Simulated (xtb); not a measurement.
xtb input (GFN-FF):

```bash
xtb mol.xyz --gfnff --opt tight --chrg 0 --uhf 0
```
mol.xyz:
```
5

C      1.30797626    -0.11530799    -0.13642293
C      0.12161185    -0.00590488    -0.01561909
O     -1.16888275     0.18455828     0.07224284
H      2.35837514    -0.21907017    -0.23917863
H     -1.58484181    -0.53011876     0.57348801
```

End of the output:

```
         :::::::::::::::::::::::::::::::::::::::::::::::::::::
         ::                     SUMMARY                     ::
         :::::::::::::::::::::::::::::::::::::::::::::::::::::
         :: total energy              -1.072776763460 Eh    ::
         :: gradient norm              0.000197823232 Eh/a0 ::
         ::.................................................::
         :: bond energy               -1.075308129212 Eh    ::
         :: angle energy               0.000928999406 Eh    ::
         :: torsion energy             0.000000000000 Eh    ::
         :: repulsion energy           0.060812273325 Eh    ::
         :: electrostat energy        -0.058281996125 Eh    ::
         :: dispersion energy         -0.000998540044 Eh    ::
         :: HB energy                  0.000000000000 Eh    ::
         :: XB energy                  0.000000000000 Eh    ::
         :: bonded atm energy          0.000070629189 Eh    ::
         :: external energy            0.000000000000 Eh    ::
         :: add. restraining           0.000000000000 Eh    ::
         :: total charge              -0.000000000000 e     ::
         :::::::::::::::::::::::::::::::::::::::::::::::::::::

           -------------------------------------------------
          |                Property Printout                |
           -------------------------------------------------

molecular dipole:
                 x           y           z       tot (Debye)
 q only:        0.441      -0.477       0.222       1.745
           -------------------------------------------------
          |                Geometry Summary                 |
           -------------------------------------------------

      molecular mass/u    :       42.0367582
   center of mass at/Å    :       -0.0194168       0.0251128      -0.0123548
  moments of inertia/u·Å² :        0.7713129E+00   0.5252915E+02   0.5330046E+02
rotational constants/cm⁻¹ :        0.2185576E+02   0.3209196E+00   0.3162755E+00

 * 3 selected distances

     #   Z          #   Z                                           value/Å
     1   6 C        2   6 C                                       1.2145169
     2   6 C        3   8 O                                       1.3102814 (max)
     3   8 O        5   1 H                                       0.9817830 (min)

 * 3 distinct bonds (by element types)

   Z      Z             #   av. dist./Å        max./Å        min./Å
   6 C    6 C           1     1.2145169     1.2145169     1.2145169
   1 H    8 O           1     0.9817830     0.9817830     0.9817830
   6 C    8 O           1     1.3102814     1.3102814     1.3102814

optimized geometry written to: xtbopt.xyz

           -------------------------------------------------
          | TOTAL ENERGY               -1.072776763460 Eh   |
          | GRADIENT NORM               0.000197823232 Eh/α |
           -------------------------------------------------
########################################################################
[WARNING] Runtime exception occurred
-1- gfnff_setup: Could not read topology file.
########################################################################
Note: The following floating-point exceptions are signalling: IEEE_UNDERFLOW_FLAG IEEE_DENORMAL
normal termination of xtb

------------------------------------------------------------------------
------------------------------------------------------------------------
 total:
 SCF:
 ANC optimizer:
```
